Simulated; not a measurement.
Problem. Am10+, 85 electrons, occupied as [Hg] 6p5 (not the ground configuration). All-electron calculation, scalar-relativistic Kohn-Sham, r2SCAN, spin-polarised, spherical densities, finite nucleus; open shells are filled with parallel spins first (spin-orbit coupling, left out, can overturn this in heavy ions); meta-GGA in the generalised Kohn-Sham scheme; Fermi nuclear charge, rms radius 5.9048 fm. Program: a radial shooting solver on a logarithmic mesh with Libxc functionals. Some entries of the table are withheld. Estimate them.

orbital,occ.,eigenvalue (hartree),<r^2> (bohr^2),r(max) (bohr)
1s up,1,-4619.692,0.0002390,0.007661
1s down,1,-4619.688,0.0002390,0.007661
2s up,1,-881.0587,0.003553,0.04594
2s down,1,-881.0578,0.003553,0.04594
2p up,3,-724.9850,0.003232,0.03962
2p down,3,-724.9826,0.003232,0.03962
3s up,1,-230.1057,0.02273,0.1302
3s down,1,-230.1042,0.02273,0.1302
3p up,3,-186.9654,0.02469,0.1338
3p down,3,-186.9636,0.02469,0.1338
3d up,5,-151.1845,0.02064,0.1097
3d down,5,-151.1825,0.02064,0.1097
4s up,1,-64.71214,0.1041,0.2895
4s down,1,-64.70852,0.1041,0.2895
4p up,3,-50.57914,0.1223,0.3106
4p down,3,-50.57562,0.1223,0.3106
4d up,5,-36.89809,0.1329,0.3134
4d down,5,-36.89409,0.1329,0.3134
4f up,7,-22.67265,0.1294,0.2710
4f down,7,-22.66845,0.1294,0.2710
5s up,1,-19.32813,0.4332,0.5958
5s down,1,-19.31951,0.4334,0.5959
5p up,3,(1),0.5439,(2)
5p down,3,(3),0.5438,(4)
5d up,5,-10.14397,0.7147,0.7353
5d down,5,-10.13599,0.7127,0.7354
6s up,1,-7.17711,1.712,1.195
6s down,1,-7.12794,1.706,1.193
6p up,3,(5),2.211,1.360
6p down,2,(6),2.213,1.359

Solution. 
(1) 5p up eigenvalue (hartree): -14.82531
(2) 5p up r(max) (bohr): 0.6604
(3) 5p down eigenvalue (hartree): -14.81952
(4) 5p down r(max) (bohr): 0.6606
(5) 6p up eigenvalue (hartree): -5.77071
(6) 6p down eigenvalue (hartree): -5.71513

Time and hardware: the run behind this needed 0.39 s of wall time on one thread (processor not recorded).
